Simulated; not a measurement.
Harmonic frequencies (cm⁻¹) at PBE0-D4/def2-TZVP from the program: 22, 51, 68, 85, 104, 138, 162, 180, 194, 244, 322, 399, 449, 507, 538, 558, 578, 641, 668, 702, 741, 790, 794, 821, 851, 1018, 1019, 1042, 1045, 1171, 1288, 1350, 1441, 1636, 1667, 2234, 2301, 3103, 3125, 3136, 3147, 3223.

Each molecule was computed in one conformer, which needn't be the lowest.

Q: Which molecule is it?
A. `O[SiH](F)[NH][GeH3]`
B. `C[SiH2][SiH2]O`
C. `C[SiH2][SiH2]F`
D. `C=C[SiH](Cl)/C=C\[SiH](Cl)Cl`

A: D.

Wall times of runs on species here: PBE0-D4/def2-TZVP vibrational analysis (4 runs), 95 s to 4.5 min each. They ran on 2 to 4 threads of various AMD EPYC and Arm Neoverse processors (where recorded), plus one NVIDIA H100 GPU for 2 of the runs. Some shared hosts and GPUs; development build.
